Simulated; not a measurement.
All-electron atom: neutral meitnerium in [Rn] 5f14 6d5.5 7s2 7p1.5 (fractional occupations, a model configuration). Method: Dirac Kohn-Sham, PBE, spin-unpolarised, spherical densities, finite nucleus; open shells are shared between the two j in proportion to 2j + 1; Fermi nuclear charge, rms radius 6.02 fm (estimated from 0.836 A^(1/3) + 0.57 fm); computed with a radial shooting solver on a logarithmic mesh with Libxc functionals.

Spin-orbit splittings of the eigenvalues, e(l+1/2) - e(l-1/2), with zeta = 2 splitting/(2l+1) and mean radii in bohr:

2p: occ. 6; splitting (eV) 9296; zeta (eV) 6197; <r> j=l-1/2 0.03319; <r> j=l+1/2 0.04605
3p: occ. 6; splitting (eV) 2233; zeta (eV) 1489; <r> j=l-1/2 0.1038; <r> j=l+1/2 0.1267
3d: occ. 10; splitting (eV) 394.8; zeta (eV) 157.9; <r> j=l-1/2 0.1082; <r> j=l+1/2 0.1145
4p: occ. 6; splitting (eV) 628.9; zeta (eV) 419.3; <r> j=l-1/2 0.2364; <r> j=l+1/2 0.2786
4d: occ. 10; splitting (eV) 104.5; zeta (eV) 41.82; <r> j=l-1/2 0.2703; <r> j=l+1/2 0.2818
4f: occ. 14; splitting (eV) 30.39; zeta (eV) 8.683; <r> j=l-1/2 0.2615; <r> j=l+1/2 0.2669
5p: occ. 6; splitting (eV) 175.6; zeta (eV) 117.1; <r> j=l-1/2 0.4885; <r> j=l+1/2 0.5731
5d: occ. 10; splitting (eV) 25.24; zeta (eV) 10.10; <r> j=l-1/2 0.6109; <r> j=l+1/2 0.6372
5f: occ. 14; splitting (eV) 4.919; zeta (eV) 1.405; <r> j=l-1/2 0.7670; <r> j=l+1/2 0.7863
6p: occ. 6; splitting (eV) 33.75; zeta (eV) 22.50; <r> j=l-1/2 1.078; <r> j=l+1/2 1.319
6d: occ. 5.5; splitting (eV) 2.473; zeta (eV) 0.9894; <r> j=l-1/2 1.794; <r> j=l+1/2 1.933
7p: occ. 1.5; splitting (eV) 2.544; zeta (eV) 1.696; <r> j=l-1/2 3.233; <r> j=l+1/2 4.447

The run behind this took 0.29 s of wall time on one thread (processor not recorded).
